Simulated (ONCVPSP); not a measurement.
**PBE ONCV dataset for hydrogen (H), scalar-relativistic all-electron reference.**

hydrogen, optimised norm-conserving Vanderbilt (ONCV), made with ONCVPSP 4.0.1 (PBE, scalar-relativistic). Core none, reference 1s0.5 (charge +0.5). Waves: 1s: rc 0.65 bohr, ncon 4, nbas 8, qcut 8.6 1/bohr, 2 projectors, debl 4 Ha; p scattering state at 0.12 Ha: rc 0.60 bohr, ncon 4, nbas 8, qcut 13.5 1/bohr, 2 projectors, debl 3.8 Ha. Local part: polynomial inside 0.50 bohr (lpopt 5, dvloc0 -1 Ha). Core correction: none.

What the tests gave:

```json
{
 "Cutoffs needed": "30 Ha and 96 Ha (the cutoffs (Ha) at which the residual kinetic energy of the hardest occupied pseudo-wave falls to 1 and 0.1 mHa per electron)",
 "Ghost test": "no bound ghost flagged; no localised positive-energy state flagged"
}
```

Generation and tests took about 1.9 s on one core of a shared server CPU.
